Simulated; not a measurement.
Values are calculated unless marked as measured or tabulated.
All-electron atom: Fm47+ in [Kr] 4d10 4f7. Code: a radial shooting solver on a logarithmic mesh with Libxc functionals. Model: scalar-relativistic Kohn-Sham, r2SCAN, spin-polarised, spherical densities, finite nucleus; open shells are filled with parallel spins first (spin-orbit coupling, left out, can overturn this in heavy ions); meta-GGA in the generalised Kohn-Sham scheme; Fermi nuclear charge, rms radius 5.89 fm (estimated from 0.836 A^(1/3) + 0.57 fm).

Normalised radial functions P(r) = r R(r), r in bohr:

r,4p down
0.001663,0.0363
0.002114,0.0527
0.002688,0.0760
0.003389,0.1079
0.004309,0.1538
0.005477,0.2170
0.006963,0.3019
0.008852,0.4116
0.01125,0.5459
0.01431,0.6971
0.01819,0.8440
0.02312,0.9455
0.02939,0.9390
0.03736,0.7493
0.0475,0.3231
0.06038,-0.3109
0.07676,-0.9757
0.09758,-1.3390
0.124,-1.0538
0.1564,-0.0894
0.1989,1.2177
0.2528,2.0996
0.3214,2.0633
0.4086,1.3321
0.5194,0.5574
0.6603,0.1407
0.8394,0.0192

4p down: eigenvalue -3270.7 eV, 2 radial nodes at r = 0.0541, 0.159 bohr, <r> = 0.291 bohr, 90 % of the charge inside 0.416 bohr.

Cost: the run behind this took 0.18 s on one thread (processor not recorded).
